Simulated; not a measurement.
An input meant for the cluster C₂₃²⁺ (charge 2, singlet).

```yaml
crystal:
  periodic: [true, true, true]
  atoms:
    - {symbol: C, position_ang: [3.218908, 1.229516, -0.101827]}
    - {symbol: C, position_ang: [-0.979830, 1.172578, 0.018078]}
    - {symbol: C, position_ang: [-3.445884, 0.033333, 0.100219]}
    - {symbol: C, position_ang: [-2.150149, 2.077069, 0.032792]}
    - {symbol: C, position_ang: [1.173610, 0.124954, -0.022346]}
    - {symbol: C, position_ang: [1.257679, 2.653788, -0.071164]}
    - {symbol: C, position_ang: [0.529237, 3.863730, -0.074035]}
    - {symbol: C, position_ang: [-2.371374, -2.348387, 0.092670]}
    - {symbol: C, position_ang: [-1.603051, -3.353796, 0.080100]}
    - {symbol: C, position_ang: [1.974011, -3.666986, -0.017086]}
    - {symbol: C, position_ang: [0.753056, -4.140615, 0.020599]}
    - {symbol: C, position_ang: [2.642836, 2.344630, -0.105700]}
    - {symbol: C, position_ang: [-3.324843, 1.283172, 0.078010]}
    - {symbol: C, position_ang: [-2.422078, -0.944749, 0.084615]}
    - {symbol: C, position_ang: [0.486966, 1.425882, -0.026284]}
    - {symbol: C, position_ang: [2.653568, -0.065658, -0.063654]}
    - {symbol: C, position_ang: [-0.530767, -4.141180, 0.054807]}
    - {symbol: C, position_ang: [2.698329, -2.584209, -0.039710]}
    - {symbol: C, position_ang: [-1.933439, 3.455834, 0.000010]}
    - {symbol: C, position_ang: [3.109745, -1.362991, -0.063494]}
    - {symbol: C, position_ang: [0.167642, -0.816431, 0.020598]}
    - {symbol: C, position_ang: [-0.748549, 4.005146, -0.042518]}
    - {symbol: C, position_ang: [-1.155632, -0.244607, 0.045319]}
basis:
  gaussian: {orbitals: STO-3G}
total_charge: 2
hamiltonian: {xc: {name: B97}, pseudopotentials: {relativity: scalar}}
scf: {omitted_lower_state_checks: [starts]}
output: {forces: true}
```

```sh
$ dft run in.yaml --threads 2 --pin off --events-out ev --progress --plain --max-ram 32768MiB --backend cuda --devices 0, --max-vram 18GiB
```

Shortened log:

```
Error: YAML parse error: error: line 2 column 3: crystal: missing field `lattice` (a structure is typed as `lattice` and `atoms`, a molecule's as `atoms` in Å alone, or read from a run's directory, `checkpoint`)
 --> <input>:2:3
1 | crystal:
2 |   periodic: [true, true, true]
3 |   atoms:
4 |     - {symbol: C, position_ang: [3.218908, 1.229516, -0.101827]}
```

In this input the species is marked periodic without a cell. The input was rejected before any iteration.

Cost: the run behind this (23 atoms in its input) lasted 0.05 s of wall time on one NVIDIA H100 GPU, with 2 threads of AMD EPYC 7R13. The host and GPU were shared with other jobs. The program was a development build.
